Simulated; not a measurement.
Basis sets compared for cis-[FeBr2(NCMe)4]+ (C₈H₁₂Br₂FeN₄⁺). Total charge 1; sextet. Geometry PBE-D4/def2-SVP. The program on 8 threads of Intel Xeon 6975P-C on a shared host; times are rough, and most runs start from earlier orbitals.

```xyz
27

Fe    0.3727   -1.0651    0.3682
Br    2.5181   -1.6639    1.1740
N    -1.4713   -0.0888   -0.4342
C    -2.5290    0.2053   -0.8289
C    -3.8545    0.5388   -1.3151
H    -4.5091   -0.3544   -1.2611
H    -3.8026    0.8815   -2.3677
H    -4.2985    1.3463   -0.6994
Br   -0.8530   -3.0893    0.4707
N     1.1439    1.0177    0.1116
C     1.7477    2.0145    0.0599
C     2.5253    3.2381    0.0069
H     3.5697    3.0322    0.3171
H     2.0930    3.9977    0.6882
H     2.5312    3.6462   -1.0234
N     0.9229   -1.3502   -1.6831
C     1.3044   -1.7345   -2.7161
C     1.7876   -2.2412   -3.9852
H     1.1944   -3.1279   -4.2869
H     2.8511   -2.5396   -3.8892
H     1.7009   -1.4651   -4.7716
N    -0.3075   -0.4057    2.2902
C    -0.5963   -0.2781    3.4130
C    -0.9432   -0.1508    4.8145
H    -0.0394   -0.2979    5.4395
H    -1.6943   -0.9193    5.0873
H    -1.3642    0.8535    5.0208
```

The 6-31G sets use Cartesian d functions. Single mean-field runs in def2-TZVP are fitted with def2-universal-jkfit. The order of the spin states hangs on the level: the doublet lies 0.28 eV below the sextet at PBE-D4/def2-TZVP, but 7.78 eV above it at HF/STO-3G. The doublet is doubtful at HF/STO-3G (⟨S²⟩ 2.43, where a pure state has 0.75).

```
           level  functions  energy (Eh)  HOMO (eV)  LUMO (eV)  wall time
       HF/STO-3G        126   -6859.7000      -9.12       3.60      4.6 s
        HF/6-31G        219   -6933.8659     -11.91      -0.81       12 s
 PBE-D4/def2-SVP        323   -6940.1924      -8.27      -7.43      4.5 s
PBE0-D4/def2-SVP        323   -6940.3985      -9.44      -6.32       10 s
```

Estimate the rows for PBE-D4/def2-TZVP (with forces), PBE0-D4/def2-TZVP.


```tsv
level	functions	energy (Eh)	HOMO (eV)	LUMO (eV)	wall time
PBE-D4/def2-TZVP (with forces)	585	-6941.5737	-8.40	-7.57	11 s
PBE0-D4/def2-TZVP	585	-6941.7713	-9.58	-6.36	41 s
```
